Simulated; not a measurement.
Reactions of `NCO[SiH3]`.

Isolated molecules relaxed with PBE0-D4/def2-TZVP; ΔE leaves out vibrations. CCSD(T)/CBS is the MP2 limit (def2-TZVPP, def2-QZVPP) plus CCSD(T) − MP2 in def2-TZVPP, frozen cores. This one scheme is used for every species, atoms too. Open shells (•) are unrestricted, without spin–orbit coupling. Spin–orbit coupling would lower the free atoms: a little for C, O, Si. Elements past krypton have def2 core potentials. For Ge, Te outer-core shells are correlated without core-valence functions, so the limit isn't a true one: a few kJ/mol of doubt a bond, and 10 to 20 or more in all where bonds break to atoms. Scalar relativity is left out up to krypton. One conformer a species, not always the lowest.

(1) Order these by ΔE at CCSD(T)/CBS, lowest first. (Estimate.)
A. `NCO[SiH3]` → C• + 7 H• + N• + O• + Si•
B. `NCO[SiH3]` + H₂Te → `[SiH3]OC[TeH]` + NH₃
C. `NCO[SiH3]` + `[F][GeH2][SH]` → `N[CH2][GeH]([F])[SH]` + `O[SiH3]`
D. `NCO[SiH3]` → `CO[SiH2]N`
E. `NCO[SiH3]` + `[AlH2][SH]` → `NC[S][AlH2]` + `O[SiH3]`

Largest T1 diagnostic: 0.012, for Si•.

## Answers

(1) D (-109.7 kJ/mol), C (-46.1 kJ/mol), B (-12.6 kJ/mol), E (-1.0 kJ/mol), A (+3846.5 kJ/mol).

Wall times of runs on species here (3 to 11 atoms): PBE0-D4/def2-TZVPP single point (10 runs), 0.25 to 6 s each on 2 to 4 threads; PBE0-D4/def2-TZVP vibrational analysis (7 runs), 1.5 s to 3.1 min each on 2 threads. They ran on various AMD EPYC, Arm Neoverse and Intel Xeon processors (where recorded). Some hosts were shared, and the program was a development build.
